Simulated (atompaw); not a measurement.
# Nb (Z = 41): PAW (atompaw) pseudisation with LDA (PW92), scalar-relativistic reference atom.

Input for atompaw 4.2.0.5:

```
Nb 41
LDA-PW scalarrelativistic loggrid 1500 logderivrange -5 5 251
5 5 4 0 0 0
5 1 0
4 2 3
0 0 0
c
c
c
c
v
c
c
v
v
c
v
2
2.80 2.30 1.85 1.65
y
0.6
n
n
y
0.45
n
custom rrkj vanderbiltortho gaussian
bessel
2.80
2.80
1.80
1.80
2.50
2.80
PWSCFOUT
UPFDX 0.0125d0 UPFXMIN -7.d0 UPFZMESH 41.d0
END
```

Command:

```bash
atompaw < Nb.input > Nb.log
```

Resulting log (summary file):

```
Completed calculations for Nb (AE)

 Exchange-correlation type: LDA, Perdew-Wang correlation

 Radial integration grid is logarithmic
 r0 =   2.0915511E-04 h =   8.5753594E-03   n =      1500 rmax =   8.0000000E+01

 Scalar relativistic calculation

 AEatom converged in  33 iterations
   nz     =  41.00
   delta  =       1.544869349996E-15

 All Electron Orbital energies:
  n  l      occupancy      energy
  1  0      2.0000000E+00 -1.3806180E+03
  2  0      2.0000000E+00 -1.9332846E+02
  3  0      2.0000000E+00 -3.2369727E+01
  4  0      2.0000000E+00 -4.4723311E+00
  5  0      2.0000000E+00 -3.5696865E-01
  2  1      6.0000000E+00 -1.7278004E+02
  3  1      6.0000000E+00 -2.5653957E+01
  4  1      6.0000000E+00 -2.7098644E+00
  5  1      0.0000000E+00 -1.1437235E-01
  3  2      1.0000000E+01 -1.4639037E+01
  4  2      3.0000000E+00 -3.5107950E-01

 Total energy
   Total                    :    -7631.13291253463649

 ---
 Completed calculations for Nb (SC)

 Exchange-correlation type: LDA, Perdew-Wang correlation

 Radial integration grid is logarithmic
 r0 =   2.0915511E-04 h =   8.5753594E-03   n =      1500 rmax =   8.0000000E+01

 Scalar relativistic calculation

 SCatom converged in   3 iterations
   nz     =  41.00
   delta  =       2.382037984134E-17

 Valence Electron Orbital energies:
  n  l      occupancy      energy
   5  0      2.0000000E+00 -3.5696865E-01
   4  1      6.0000000E+00 -2.7098644E+00
   5  1      0.0000000E+00 -1.1437235E-01
   4  2      3.0000000E+00 -3.5107949E-01

 Total energy
   Total                    :    -7631.13291253518400
   Valence                  :     -290.80988026771911

 PAW parameters:
       lmax =            2
         rc =    2.8223362261513758
        irc =         1110
   rc_shape =    2.3170980632492739
    rc_vloc =    1.8539781437494518
    rc_core =    1.6583791375519823
   Vloc: truncated form - Vps(r)=A.sin(qr)/r for r<rc
   Projector type: RRKJ pseudization + Vanderbilt ortho.
   Gaussian compensation charge shape with gausstol =   1.0000E-04

 Number of basis functions     6
 No.   n  nodes  l      Energy         Cp coeff         Occ
  1    5    4    0   -0.3569687E+00  0.1482809E+03  0.2000000E+01
  2  999    5    0    0.6000000E+00  0.1295152E+02  0.0000000E+00
  3    4    2    1   -0.2709864E+01 -0.1738585E+01  0.6000000E+01
  4    5    3    1   -0.1143724E+00 -0.2336549E+02  0.0000000E+00
  5    4    1    2   -0.3510795E+00 -0.6193896E+01  0.3000000E+01
  6  999    2    2    0.4500000E+00 -0.2676582E+00  0.0000000E+00

 Eigenvalues of overlap operator (in the basis of projectors):
    1        8.00689918E-02
    2        2.33582707E-01
    3        5.06120428E-01
    4        1.49456202E+01
    5        1.04824144E+02
    6        2.64650829E+02

 Orbital leakage outside PAW augmentation regions
   orb  is_core?  %out_of_sphere
   1 0    T           0.00
   2 0    T          -0.00
   3 0    T           0.00
   4 0    T           0.15
   5 0    F          68.75
   2 1    T           0.00
   3 1    T           0.00
   4 1    F           0.76
   5 1    F          89.13
   3 2    T           0.00
   4 2    F          18.31

 Summary of PAW energies
   Total valence energy     :   -290.80987628163501
   Smooth energy            :     65.62630906930707
   One center               :   -356.43618535094208
   Smooth kinetic           :     28.40454568737708
   Vloc energy              :     17.27341821763226
   Smooth exch-corr         :    -12.14769609435029
   One-center xc            :   -216.72873286726588
```

The run took about 3 s on one core of a shared server CPU.
